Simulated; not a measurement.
Reactions of `[CH3][InH][SeH]`.

Gas-phase electronic energies from the program, PBE0-D4/def2-TZVP geometries. CCSD(T)/CBS adds triple-zeta CCSD(T) − MP2 to the extrapolated MP2 energy (def2 sets, frozen cores). This one scheme is used for every species, atoms too. For atomizations the MP2-based limit and the directly extrapolated one differ by several kJ/mol either way, and by 10 to 25 for some Ge, Se and Sn compounds, so smaller differences from it don't rank the levels. Functionals use def2-TZVPP. No spin–orbit coupling; open shells (•) take unrestricted orbitals. Spin–orbit coupling would lower the free atoms: a little for C; clearly for Se; strongly for In. Elements past krypton have def2 core potentials. Bonds to Ge, In, Se are less sure, by a few kJ/mol each and by 10 to 20 or more in all where they break to atoms, as the def2 sets lack core-valence functions. Scalar relativity is left out up to krypton. Each species was taken in one conformer, which may not be the lowest.

```
                                                                                 reaction  ωB97M-V (kJ/mol)  CCSD/CBS(def2) (kJ/mol)  r2SCAN-D4 (kJ/mol)  CCSD(T)/CBS(def2) (kJ/mol)
                                                `[CH3][InH][SeH]` → C• + 5 H• + In• + Se•              2325                     2312                2333                        2344
                                         `[CH3][InH][SeH]` + HCl → `[Cl][InH][SeH]` + CH₄              -145                     -145                -150                        -143
                                             `[CH3][InH][SeH]` + H₂ → `[SeH][InH2]` + CH₄               -45                      -42                 -44                         -37
                                        `[CH3][InH][SeH]` + HCl → `[CH3][InH][Cl]` + H₂Se               -16                      -13                 -15                         -11
                               `[CH3][InH][SeH]` + `C=C=CO` → `C=C=C[O][InH][CH3]` + H₂Se                63                       62                  58                          56
`[CH3][InH][SeH]` + `O[Si](O)(F)C[SiH2]Cl` → `[CH3][In]([F])[SeH]` + `O[SiH](O)C[SiH2]Cl`                92                       90                  88                          87
                                                        `[CH3][InH][SeH]` → `C[Se][InH2]`                39                       43                  39                          43
                                     `[CH3][InH][SeH]` + `OCCO` → `COCCO` + `[SeH][InH2]`                60                       67                  61                          69
                                 `[CH3][InH][SeH]` + `CCO` → `CC(O)[SeH]` + `[CH3][InH2]`               168                      178                 174                         176
            `[CH3][InH][SeH]` + `[OH][GeH2][SH]` → `[OH][GeH]([SH])[SeH]` + `[CH3][InH2]`                60                       69                  62                          68
```

Largest T1 diagnostic: 0.015, for `C=C=C[O][InH][CH3]`.

Wall times of runs on species here (2 to 13 atoms): PBE0-D4/def2-TZVPP single point (21 runs), 0.05 to 14 s each on 2 to 4 threads, plus one NVIDIA H100 GPU for 3 of the runs; r2SCAN-D4/def2-TZVPP single point (21 runs), 0.2 to 18 s each on 2 to 4 threads, plus one NVIDIA H100 GPU for 3 of the runs; B97M-V/def2-TZVPP single point (16 runs), 0.15 to 33 s each on 2 to 4 threads, plus one NVIDIA H100 GPU for one of the runs; PBE0-D4/def2-TZVP relaxation (21 runs), 0.15 s to 6.5 min each on 2 to 4 threads, plus one NVIDIA H100 GPU for 4 of the runs; CCSD(T)/def2-TZVPP single point (21 runs), 0.1 s to 4 min each on 2 to 4 threads, plus one NVIDIA H100 GPU for 5 of the runs; PBE0-D4/def2-TZVP vibrational analysis (16 runs), 0.15 s to 7.5 min each on 2 to 4 threads, plus one NVIDIA H100 GPU for one of the runs. They ran on various AMD EPYC and Arm Neoverse processors (where recorded). Some hosts and some GPUs were shared, and the program was a development build.
